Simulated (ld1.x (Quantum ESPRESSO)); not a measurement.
**Building the TM potential for iridium (Ir) (PBE, fully relativistic).**

```json
{
  "Element": "Ir (Z = 77)",
  "Generator": "ld1.x (Quantum ESPRESSO) 7.5",
  "Type": "norm-conserving Troullier–Martins (Kleinman–Bylander form)",
  "Functional": "PBE",
  "Relativity": "fully relativistic",
  "Frozen core": "[Xe]",
  "Valence charge": "23",
  "Reference configuration": "4f14 5d7 6s1.75 6p0 (charge +0.25)",
  "Partial waves": "6s (bound): rc 2.55 bohr; 5d (bound): rc 1.65 bohr; 4f (bound): rc 0.75 bohr; 6p (bound, empty): rc 3.60 bohr",
  "Local potential": "the p channel",
  "Core correction": "Bessel-smoothed model core, default radius (core density twice the valence density)"
}
```

Open shells are filled in proportion to 2j + 1 (rel_dist='average').

Task: Does this generation succeed?

Result: No. ld1.x (Quantum ESPRESSO) 7.5 stopped with "run_pseudo: Errors in PS-KS equation": the pseudo-atom solver did not find the valence states with the expected number of nodes, which is the usual sign of a ghost state. Before that it printed "Warning: n=4, l=3 expected 0 nodes, found 1".

The run behind this lasted 1.1 s of wall time on one thread (processor not recorded).
